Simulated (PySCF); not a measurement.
Molecule: SMILES C1C(=C)[C@@H]1Br, C$_{4}$H$_{5}$Br.

Geometry (Å), atoms numbered from 1 in this order:
```xyz
10

C     1.638    0.294    0.363
C     0.409    0.009    0.020
C    -0.682   -0.966   -0.090
C    -0.883    0.487   -0.463
Br   -1.977    1.603    0.688
H     2.025    1.298    0.295
H     2.310   -0.465    0.727
H    -0.670   -1.697   -0.888
H    -1.136   -1.329    0.822
H    -1.025    0.771   -1.496
```

Frames of a GFN2-xTB Langevin trajectory at 400 K; GIAO PBE0/pcSseg-1 shieldings in PySCF 2.14.0 with density-fitted response routines, gas phase, non-relativistic; equivalent atoms averaged within each frame.

References, each an isolated molecule treated in the same way: ¹³C (186.93 ppm), ¹H (31.72 ppm) against TMS; HBr for ⁷⁹Br (2622.05 ppm). The references are static minima.

Question: How do the shifts (ppm) fluctuate along the trajectory?

Answer: 
```csv
time (fs),C2,C1,C4,C3,Br5,H7,H6,H10,H8,H9
250,148.5,121.1,35.5,18.1,518,6.50,5.97,3.55,1.15,0.92
425,138.8,114.9,42.0,13.8,546,5.61,6.10,4.97,1.67,0.42
625,150.9,116.8,39.0,23.3,306,5.65,5.36,3.98,1.68,0.37
800,134.8,119.0,38.8,23.8,659,6.23,6.52,3.70,2.16,2.32
1000,148.5,121.3,28.9,31.5,409,5.93,7.12,3.31,2.70,3.98
mean of frames,144.3,118.6,36.8,22.1,488,5.98,6.21,3.90,1.87,1.60
standard deviation,7.1,2.7,5.0,6.7,135,0.38,0.65,0.65,0.59,1.55
```

5 frames give an uncertainty of the mean of about the standard deviation over 2.2 at best, since frames this close in time may not be independent; classical motion lacks zero-point vibration, and the reference would need the same averaging.

Timing: 4 timed runs behind this (PBE0/pcSseg-1 NMR shielding; inputs of 10 atoms) took 11 s of wall time each, on one thread of Arm Neoverse V1. The hosts were shared with other jobs.
